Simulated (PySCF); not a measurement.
# Si2GePH7

Si2GePH7 is a silylene (divalent Si1, bonded to 1 Ge + 1 P), neutral, singlet. The structure, one conformer, was relaxed in the gas phase by PBE0-D3(BJ)/def2-SVP. No frequency run checks that it is a minimum.

The strong deshielding of the divalent centre rests on a low-lying excitation, and density functionals tend to overstate it.

SMILES: [SiH3]P[Si][GeH3]

| atom | x (Å) | y (Å) | z (Å) |
| --- | --- | --- | --- |
| Si1 | 1.457 | -1.153 | 1.502 |
| Ge2 | 2.039 | 0.488 | -0.208 |
| P3 | -0.538 | -1.443 | 0.701 |
| Si4 | -1.805 | 0.113 | -0.312 |
| H5 | 3.569 | 0.580 | -0.382 |
| H6 | 1.423 | 0.240 | -1.602 |
| H7 | 1.552 | 1.879 | 0.267 |
| H8 | -1.391 | -2.040 | 1.665 |
| H9 | -3.206 | -0.402 | -0.303 |
| H10 | -1.744 | 1.427 | 0.394 |
| H11 | -1.325 | 0.281 | -1.711 |

Shieldings: GIAO PBE0/pcSseg-2. Shifts are against computed references at the same level: H TMS (σ 31.24 ppm), Si TMS (σ 341.3 ppm). Core levels by delta-SCF with SCAN, pcX-2 on the ionised atom and pcseg-1 elsewhere, spin-free X2C (2p3/2 is the spin-free 2p value less a third of a first-order spin-orbit splitting); from the vacuum level, for chosen atoms.

Problem. Give the NMR and core-level values of the distinct atoms.

Solution. 
```tsv
atoms	bonded to	σ (ppm)	δ (ppm)	core level (eV)
Si1	1 Ge + 1 P	-235.6	576.9	-
Ge2	1 Si + 3 H	1652.6	-	-
P3	2 Si + 1 H	314.4	-	2p3/2 135.90
Si4	1 P + 3 H	433.0	-91.7	2p3/2 106.96
H5 H6 H7	1 Ge	27.09	4.15	-
H8	1 P	24.71	6.53	-
H9 H10 H11	1 Si	26.64	4.60	-
```

Values are those of this one static structure, with the three H of a rotating XH3 group averaged; atoms that internal rotation interchanges would show their mean in an NMR spectrum.

Core levels of Si1 are left out, their hole states being strongly spin-contaminated.

Problem. By CAM-B3LYP/def2-SVPD (TDDFT singlets, Tamm-Dancoff triplets, ionisation by delta-SCF), where does absorption start, and what does vertical ionisation take?

Solution. The lowest singlet lies at 2.53 eV (f 0.003), the strongest of the first 6 at 5.32 eV (f 0.195), the lowest triplet at 1.65 eV; vertical ionisation takes 8.23 eV.

Shieldings and excitations lack spin-orbit coupling, which matters at and next to atoms heavier than Zn.

The 3 runs behind this took 3.1 min in all, one thread each of Arm Neoverse V1 on a shared host, launched as `OMP_NUM_THREADS=1 python cluster_run.py task.json out`.
